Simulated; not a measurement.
Species: Rn15+. Configuration: [Xe] 4f14 5d3. Calculated with a radial shooting solver on a logarithmic mesh with Libxc functionals: Dirac Kohn-Sham, exchange-only PBE, spin-unpolarised, spherical densities, finite nucleus; open shells fill j = l - 1/2 first; Fermi nuclear charge, rms radius 5.6915 fm.

Spin-orbit splittings of the eigenvalues, e(l+1/2) - e(l-1/2), with zeta = 2 splitting/(2l+1) and mean radii in bohr:

[
 {"shell": "2p", "occ.": "6", "splitting (eV)": "2751", "zeta (eV)": "1834", "<r> j=l-1/2": "0.05102", "<r> j=l+1/2": "0.06045"},
 {"shell": "3p", "occ.": "6", "splitting (eV)": "622.6", "zeta (eV)": "415.1", "<r> j=l-1/2": "0.1532", "<r> j=l+1/2": "0.1703"},
 {"shell": "3d", "occ.": "10", "splitting (eV)": "130.5", "zeta (eV)": "52.19", "<r> j=l-1/2": "0.1474", "<r> j=l+1/2": "0.1525"},
 {"shell": "4p", "occ.": "6", "splitting (eV)": "157.2", "zeta (eV)": "104.8", "<r> j=l-1/2": "0.3556", "<r> j=l+1/2": "0.3905"},
 {"shell": "4d", "occ.": "10", "splitting (eV)": "29.41", "zeta (eV)": "11.77", "<r> j=l-1/2": "0.3907", "<r> j=l+1/2": "0.4014"},
 {"shell": "4f", "occ.": "14", "splitting (eV)": "7.196", "zeta (eV)": "2.056", "<r> j=l-1/2": "0.3993", "<r> j=l+1/2": "0.4047"},
 {"shell": "5p", "occ.": "6", "splitting (eV)": "37.48", "zeta (eV)": "24.99", "<r> j=l-1/2": "0.7738", "<r> j=l+1/2": "0.8391"},
 {"shell": "5d", "occ.": "3", "splitting (eV)": "6.231", "zeta (eV)": "2.492", "<r> j=l-1/2": "0.9211", "<r> j=l+1/2": "0.9406"}
]

Run time: the run behind this took 0.14 s of wall time on one thread (processor not recorded).
